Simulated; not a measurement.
Results of a calculation; reference values are marked as such.
Sg, 106 electrons, occupied as [Rn] 5f14 6d4 7s2.

Code: a radial shooting solver on a logarithmic mesh with Libxc functionals. Model: Dirac Kohn-Sham, BLYP, spin-unpolarised, spherical densities, finite nucleus; open shells fill j = l - 1/2 first; Fermi nuclear charge, rms radius 5.97 fm (estimated from 0.836 A^(1/3) + 0.57 fm).

Energy parts (hartree):
total: -40747.3000
kinetic: 54962.0517
electron-nucleus: -109890.5615
Hartree: 14811.7012
exchange-correlation: -630.4915

Orbitals (lengths in bohr, moments of r in powers of bohr; <r^-3> diverges for s and p1/2):
| orbital | occ. | eigenvalue (hartree) | <r^2> | <r^-3> | <1/r> |
|---|---|---|---|---|---|
| 1s1/2 | 2 | -6068.294 | 0.0001705 | - | 162.6 |
| 2s1/2 | 2 | -1200.705 | 0.002446 | - | 42.72 |
| 2p1/2 | 2 | -1166.546 | 0.001613 | - | 42.99 |
| 2p3/2 | 4 | -873.5653 | 0.002763 | 59910 | 26.92 |
| 3s1/2 | 2 | -316.3151 | 0.01601 | - | 15.19 |
| 3p1/2 | 2 | -299.9600 | 0.01410 | - | 15.16 |
| 3p3/2 | 4 | -230.0256 | 0.02008 | 15850 | 10.88 |
| 3d3/2 | 4 | -204.3656 | 0.01479 | 2860 | 10.79 |
| 3d5/2 | 6 | -191.6161 | 0.01633 | 1995 | 10.07 |
| 4s1/2 | 2 | -87.17369 | 0.07238 | - | 6.496 |
| 4p1/2 | 2 | -79.34649 | 0.07072 | - | 6.404 |
| 4p3/2 | 4 | -59.87444 | 0.09545 | 4517 | 4.943 |
| 4d3/2 | 4 | -47.61210 | 0.09164 | 788.6 | 4.774 |
| 4d5/2 | 6 | -44.29333 | 0.09890 | 531.9 | 4.521 |
| 4f5/2 | 6 | -28.14757 | 0.08677 | 141.7 | 4.298 |
| 4f7/2 | 8 | -27.19526 | 0.09003 | 129.7 | 4.203 |
| 5s1/2 | 2 | -21.07825 | 0.2872 | - | 2.980 |
| 5p1/2 | 2 | -17.70520 | 0.3016 | - | 2.872 |
| 5p3/2 | 4 | -12.39139 | 0.4066 | 1224 | 2.305 |
| 5d3/2 | 4 | -7.46788 | 0.4750 | 187.9 | 2.092 |
| 5d5/2 | 6 | -6.69590 | 0.5156 | 123.9 | 1.987 |
| 6s1/2 | 2 | -3.25417 | 1.315 | - | 1.266 |
| 6p1/2 | 2 | -2.16327 | 1.577 | - | 1.145 |
| 6p3/2 | 4 | -1.24794 | 2.376 | 192.7 | 0.8953 |
| 5f5/2 | 6 | -1.09918 | 0.8673 | 21.13 | 1.540 |
| 5f7/2 | 8 | -0.96340 | 0.9206 | 18.80 | 1.495 |
| 7s1/2 | 2 | -0.23546 | 10.61 | - | 0.4157 |
| 6d3/2 | 4 | -0.14216 | 6.371 | 12.65 | 0.5728 |
| 6d5/2 | 0 | -0.09438 | 8.116 | 7.132 | 0.5151 |

The highest occupied level is 6d3/2 at -3.868 eV. For comparison, the ionisation energy in NIST's Atomic Spectra Database is 7.8 eV (semi-empirical). In exact Kohn-Sham theory the highest level is minus the ionisation energy, but local and semilocal functionals leave it too shallow, through self-interaction and a potential that decays too fast; potentials with the right tail come closer.

Beside tabulated values, note that spin-unpolarised runs miss the spin-polarisation part of the exchange energy of open shells.

The run behind this needed 0.22 s on one thread (processor not recorded).
